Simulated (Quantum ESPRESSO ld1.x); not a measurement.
Results of a calculation; reference values are marked as such.
The mean radii <r> (bohr) of the occupied orbitals of an atom or ion are listed with their occupations. Code: ld1.x of Quantum ESPRESSO 7.5. Model: scalar-relativistic Kohn-Sham, LDA (Slater exchange, VWN5 correlation), spin-polarised, spherical densities, point nucleus.

| orbital | occ. | <r> |
|---|---|---|
| 1s up | 1 | 0.01387 |
| 1s down | 1 | 0.01387 |
| 2s up | 1 | 0.05818 |
| 2s down | 1 | 0.05818 |
| 2p up | 3 | 0.05405 |
| 2p down | 3 | 0.05405 |
| 3s up | 1 | 0.1482 |
| 3s down | 1 | 0.1482 |
| 3p up | 3 | 0.1514 |
| 3p down | 3 | 0.1514 |
| 3d up | 5 | 0.1369 |
| 3d down | 5 | 0.1369 |
| 4s up | 1 | 0.2951 |
| 4s down | 1 | 0.2951 |
| 4p up | 3 | 0.3078 |
| 4p down | 2 | 0.3078 |

Name the element and its charge. Open shells, if any, are filled with parallel spins first.

Answer. Z = 91, protactinium, charge +56: Pa56+ in [Ar] 3d10 4s2 4p5. The 1s radius gives Z: for a bare nucleus <r> = (2 gamma + 1)/(2Z) with gamma = sqrt(1 - (Z/c)^2), 0.01371 bohr for Z = 91, and screening makes it slightly larger (0.01387 here). The occupations add up to 35, and the charge is Z minus that.

Run time: the run behind this took 0.75 s of wall time on one thread (processor not recorded).
